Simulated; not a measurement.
Relaxation of D3 (intended: SMILES C[Si]1(C)O[Si](C)(C)O[Si](C)(C)O1; reference geometry (rough xTB geometry); pre-relaxed with GFN2-xTB). Method: B3LYP (VWN5)/def2-SVP, restricted.

Input:
```yaml
crystal:
  periodic: [false, false, false]
  atoms:
    - { symbol: C, position_ang: [0.937956, -2.881248, -0.878962] }
    - { symbol: Si, position_ang: [1.16872, -1.262096, 0.079] }
    - { symbol: C, position_ang: [2.759788, -1.162707, 1.103069] }
    - { symbol: O, position_ang: [1.164698, -0.025624, -0.988425] }
    - { symbol: Si, position_ang: [0.140943, 1.230103, -1.19666] }
    - { symbol: C, position_ang: [-0.684851, 1.054619, -2.89367] }
    - { symbol: C, position_ang: [1.109325, 2.839107, -0.944783] }
    - { symbol: O, position_ang: [-1.016487, 1.139632, -0.047545] }
    - { symbol: Si, position_ang: [-1.289145, 0.052135, 1.140431] }
    - { symbol: C, position_ang: [-2.944526, -0.805565, 0.798946] }
    - { symbol: C, position_ang: [-1.185472, 0.948122, 2.806752] }
    - { symbol: O, position_ang: [-0.104487, -1.071136, 1.084374] }
    - { symbol: H, position_ang: [0.914473, -3.729312, -0.203155] }
    - { symbol: H, position_ang: [1.754509, -3.036916, -1.575735] }
    - { symbol: H, position_ang: [0.012208, -2.883373, -1.4466] }
    - { symbol: H, position_ang: [2.840226, -0.217324, 1.631039] }
    - { symbol: H, position_ang: [2.793657, -1.958121, 1.839622] }
    - { symbol: H, position_ang: [3.633129, -1.263493, 0.46788] }
    - { symbol: H, position_ang: [-1.2255, 0.116997, -2.981923] }
    - { symbol: H, position_ang: [0.053747, 1.087467, -3.687317] }
    - { symbol: H, position_ang: [-1.389597, 1.861126, -3.065008] }
    - { symbol: H, position_ang: [1.904701, 2.928172, -1.676759] }
    - { symbol: H, position_ang: [0.459903, 3.700583, -1.056387] }
    - { symbol: H, position_ang: [1.559142, 2.887767, 0.042269] }
    - { symbol: H, position_ang: [-3.759032, -0.089336, 0.807568] }
    - { symbol: H, position_ang: [-2.948222, -1.300865, -0.167432] }
    - { symbol: H, position_ang: [-3.154705, -1.553593, 1.555752] }
    - { symbol: H, position_ang: [-1.946085, 1.718054, 2.877617] }
    - { symbol: H, position_ang: [-1.339838, 0.255054, 3.626615] }
    - { symbol: H, position_ang: [-0.21892, 1.421788, 2.949577] }
basis:
  gaussian: { orbitals: def2-SVP }
hamiltonian:
  xc: b3lyp5
magnetization:
  spin_polarized: false
relax:
  f_tol: 0.004
  max_steps: 150
  escape_saddle: false
```

Output:

```
[...]
mean field: 2.71 GiB planned
mean field -36272.59582726 eV, -1332.9933102035 hartree, gradient 7.4e-5 eV, S^2 0.000000; 0 other end points of the search recorded, 0 dependent functions left out
the calculation of the forces begins
reference -36272.59622062 eV, -1332.9933246589 hartree; 60, 60 occupied and 210, 210 virtual orbitals, 2889 factors
relax step   3: F+E_penalty+E_count = -36272.59582726 eV  Δ(F+E_penalty+E_count) = -7.346e-2 eV  max|allowed force component| = 7.801e-2 eV/Å  Δτ_max = 0.0285 Å  (27 SCF iters, accepted)
these checks for a lower state are left out or cut short: starts, cluster_reference, orbital_swaps, neighbouring_geometries, increment
integrals: 0.68 GiB planned
2889 factors; integrals over basis functions are off by at most 4.4e-4 eV
mean field: 2.71 GiB planned
mean field evaluation 32: about -36272.5970 eV, gradient 1.4e-5 eV
mean field -36272.59698597 eV, -1332.9933527852 hartree, gradient 1.4e-5 eV, S^2 0.000000; 0 other end points of the search recorded, 0 dependent functions left out
the calculation of the forces begins
reference -36272.59737944 eV, -1332.9933672448 hartree; 60, 60 occupied and 210, 210 virtual orbitals, 2889 factors
relax step   4: F+E_penalty+E_count = -36272.59698597 eV  Δ(F+E_penalty+E_count) = -1.159e-3 eV  max|allowed force component| = 1.524e-2 eV/Å  Δτ_max = 0.0097 Å  (23 SCF iters, accepted)
these checks for a lower state are left out or cut short: starts, cluster_reference, orbital_swaps, neighbouring_geometries, increment
integrals: 0.68 GiB planned
2889 factors; integrals over basis functions are off by at most 4.4e-4 eV
mean field: 2.71 GiB planned
mean field -36272.59706777 eV, -1332.9933557913 hartree, gradient 7.1e-5 eV, S^2 0.000000; 0 other end points of the search recorded, 0 dependent functions left out
the calculation of the forces begins
reference -36272.59746119 eV, -1332.9933702491 hartree; 60, 60 occupied and 210, 210 virtual orbitals, 2889 factors
relax step   5: F+E_penalty+E_count = -36272.59706777 eV  Δ(F+E_penalty+E_count) = -8.180e-5 eV  max|allowed force component| = 9.749e-3 eV/Å  Δτ_max = 0.0035 Å  (20 SCF iters, accepted)
these checks for a lower state are left out or cut short: starts, cluster_reference, orbital_swaps, neighbouring_geometries, increment
integrals: 0.68 GiB planned
2889 factors; integrals over basis functions are off by at most 4.4e-4 eV
mean field: 2.71 GiB planned
mean field -36272.59714023 eV, -1332.9933584541 hartree, gradient 2.5e-5 eV, S^2 0.000000; 0 other end points of the search recorded, 0 dependent functions left out
the calculation of the forces begins
reference -36272.59753364 eV, -1332.9933729115 hartree; 60, 60 occupied and 210, 210 virtual orbitals, 2889 factors
relax step   6: F+E_penalty+E_count = -36272.59714023 eV  Δ(F+E_penalty+E_count) = -7.246e-5 eV  max|allowed force component| = 1.185e-3 eV/Å  Δτ_max = 0.0071 Å  (22 SCF iters, accepted)
these checks for a lower state are left out or cut short: starts, cluster_reference, orbital_swaps, neighbouring_geometries, increment
integrals: 0.68 GiB planned
2889 factors; integrals over basis functions are off by at most 4.4e-4 eV
mean field: 2.71 GiB planned
mean field -36272.59719724 eV, -1332.9933605493 hartree, gradient 5.6e-6 eV, S^2 0.000000; 0 other end points of the search recorded, 0 dependent functions left out
the calculation of the forces begins
reference -36272.59759064 eV, -1332.9933750063 hartree; 60, 60 occupied and 210, 210 virtual orbitals, 2889 factors
relax step   7: F+E_penalty+E_count = -36272.59719724 eV  Δ(F+E_penalty+E_count) = -5.701e-5 eV  max|allowed force component| = 6.821e-3 eV/Å  Δτ_max = 0.0121 Å  (24 SCF iters, accepted)
these checks for a lower state are left out or cut short: starts, cluster_reference, orbital_swaps, neighbouring_geometries, increment
integrals: 0.68 GiB planned
2889 factors; integrals over basis functions are off by at most 4.4e-4 eV
mean field: 2.71 GiB planned
mean field -36272.59722549 eV, -1332.9933615872 hartree, gradient 1.8e-5 eV, S^2 0.000000; 0 other end points of the search recorded, 0 dependent functions left out
the calculation of the forces begins
reference -36272.59761888 eV, -1332.9933760441 hartree; 60, 60 occupied and 210, 210 virtual orbitals, 2889 factors
relax step   8: F+E_penalty+E_count = -36272.59722549 eV  Δ(F+E_penalty+E_count) = -2.824e-5 eV  max|allowed force component| = 6.568e-3 eV/Å  Δτ_max = 0.0080 Å  (23 SCF iters, accepted)
these checks for a lower state are left out or cut short: starts, cluster_reference, orbital_swaps, neighbouring_geometries, increment
integrals: 0.68 GiB planned
2889 factors; integrals over basis functions are off by at most 4.4e-4 eV
mean field: 2.71 GiB planned
mean field -36272.59724096 eV, -1332.9933621559 hartree, gradient 1.2e-5 eV, S^2 0.000000; 0 other end points of the search recorded, 0 dependent functions left out
the calculation of the forces begins
reference -36272.59763435 eV, -1332.9933766128 hartree; 60, 60 occupied and 210, 210 virtual orbitals, 2889 factors
relax step   9: F+E_penalty+E_count = -36272.59724096 eV  Δ(F+E_penalty+E_count) = -1.547e-5 eV  max|allowed force component| = 2.630e-3 eV/Å  Δτ_max = 0.0091 Å  (23 SCF iters, accepted)
integrals: 0.68 GiB planned
2889 factors; integrals over basis functions are off by at most 4.4e-4 eV
mean field: 2.71 GiB planned
mean field evaluation 64: about -36219.9518 eV, gradient 1.6e2 eV
mean field -36272.59724096 eV, -1332.9933621559 hartree, gradient 1.2e-5 eV, S^2 0.000000; 1 other end points of the search recorded, 0 dependent functions left out
the calculation of the forces begins
reference -36272.59763435 eV, -1332.9933766128 hartree; 60, 60 occupied and 210, 210 virtual orbitals, 2889 factors
Total energy: -36272.59763435 eV, -1332.9933766128 hartree
Atom 0 at     1.033490    -2.931940    -0.845496 Å, force    -0.000322    -0.000635    -0.000512 eV/Å
Atom 1 at     1.199333    -1.310400     0.073339 Å, force     0.002630     0.000002     0.001698 eV/Å
Atom 2 at     2.774659    -1.226612     1.079554 Å, force     0.000894    -0.000273     0.000425 eV/Å
Atom 3 at     1.166576    -0.041369    -1.020700 Å, force     0.000284    -0.001160    -0.002514 eV/Å
Atom 4 at     0.138149     1.262854    -1.243759 Å, force     0.001353     0.002578     0.000384 eV/Å
Atom 5 at    -0.651332     1.153677    -2.936680 Å, force    -0.000359    -0.000191    -0.000747 eV/Å
Atom 6 at     1.090947     2.856243    -1.010402 Å, force     0.000394     0.000910    -0.000294 eV/Å
Atom 7 at    -1.046730     1.142079    -0.064820 Å, force    -0.002363     0.000249    -0.001328 eV/Å
Atom 8 at    -1.338353     0.046567     1.169373 Å, force     0.000200     0.001532     0.002565 eV/Å
Atom 9 at    -2.995723    -0.777426     0.894896 Å, force    -0.000686    -0.000417    -0.000181 eV/Å
Atom 10 at    -1.251652     0.926351     2.818504 Å, force    -0.000439     0.000273     0.000952 eV/Å
Atom 11 at    -0.121240    -1.102230     1.083878 Å, force    -0.001268    -0.002459     0.000015 eV/Å
Atom 12 at     1.019369    -3.783097    -0.144603 Å, force    -0.000557     0.001009    -0.000179 eV/Å
Atom 13 at     1.875061    -3.078332    -1.542808 Å, force    -0.000809     0.000785     0.000213 eV/Å
Atom 14 at     0.099611    -2.958239    -1.430278 Å, force     0.000235    -0.000461    -0.000081 eV/Å
Atom 15 at     2.850829    -0.264005     1.610977 Å, force    -0.000454    -0.000604    -0.000548 eV/Å
Atom 16 at     2.806063    -2.032825     1.831160 Å, force     0.000150     0.000276     0.000116 eV/Å
Atom 17 at     3.661856    -1.328519     0.432739 Å, force     0.000078     0.000251     0.000226 eV/Å
Atom 18 at    -1.206202     0.208269    -3.051174 Å, force    -0.000033     0.000278    -0.000364 eV/Å
Atom 19 at     0.111683     1.198035    -3.731514 Å, force    -0.000254    -0.000637     0.000889 eV/Å
Atom 20 at    -1.358860     1.984209    -3.096491 Å, force     0.000203    -0.000835     0.000735 eV/Å
Atom 21 at     1.899411     2.945064    -1.754966 Å, force     0.000169     0.000137     0.000305 eV/Å
Atom 22 at     0.429002     3.731329    -1.119644 Å, force     0.000232     0.000042     0.000225 eV/Å
Atom 23 at     1.546759     2.898511    -0.007773 Å, force    -0.000546    -0.000457    -0.000633 eV/Å
Atom 24 at    -3.812579    -0.036951     0.913955 Å, force     0.000962    -0.000185    -0.000545 eV/Å
Atom 25 at    -3.023527    -1.288471    -0.081240 Å, force    -0.000385    -0.000039     0.000203 eV/Å
Atom 26 at    -3.197589    -1.528013     1.677065 Å, force     0.000781     0.000217    -0.000781 eV/Å
Atom 27 at    -2.022753     1.711516     2.887774 Å, force     0.000260     0.000109     0.000181 eV/Å
Atom 28 at    -1.408045     0.220317     3.650932 Å, force     0.000253     0.000229     0.000168 eV/Å
Atom 29 at    -0.267955     1.403424     2.958354 Å, force    -0.000600    -0.000524    -0.000595 eV/Å
Dipole moment:    -0.000216    -0.000214    -0.000234 e Å
```

Vibrations at the relaxed geometry, end of the output:

```
Atom 26 at    -3.197589    -1.528013     1.677065 Å, force     0.000781     0.000217    -0.000780 eV/Å
Atom 27 at    -2.022753     1.711516     2.887774 Å, force     0.000260     0.000108     0.000181 eV/Å
Atom 28 at    -1.408045     0.220317     3.650932 Å, force     0.000253     0.000230     0.000166 eV/Å
Atom 29 at    -0.267955     1.403424     2.958354 Å, force    -0.000600    -0.000525    -0.000596 eV/Å
Dipole moment:    -0.000216    -0.000214    -0.000234 e Å
Vibrations: 32.83 33.21 38.58 134.15 137.44 138.26 138.52 147.46 147.80 151.44 172.08 172.16 180.83 194.83 194.92 198.40 198.47 252.44 298.28 298.32 304.70 304.74 372.96 438.71 565.32 593.52 593.52 679.64 679.65 683.74 683.78 686.22 718.31 743.30 743.60 743.63 795.20 795.22 796.72 818.39 835.83 835.88 884.29 889.39 889.40 940.46 1025.07 1025.10 1275.28 1275.29 1276.37 1277.28 1277.29 1279.13 1422.63 1425.58 1425.58 1425.83 1425.84 1427.93 1432.81 1432.82 1434.80 1435.53 1438.10 1438.11 3026.18 3026.19 3026.29 3028.09 3028.09 3028.33 3115.42 3115.60 3115.61 3117.93 3118.24 3118.25 3119.19 3119.20 3119.46 3119.47 3119.72 3119.93 cm⁻¹, zero-point energy 6.430694 eV
```

Outcome: the intended bonds are there; minimum. Bonds are judged by distance (1.2 times the sum of covalent radii, 1.32 for bridging hydrogen, 1.5 where pieces are held stiffly; atoms across a flat four-ring of two O, N, S or halogen bridges, and doubly bridged s-block atoms, are not joined).
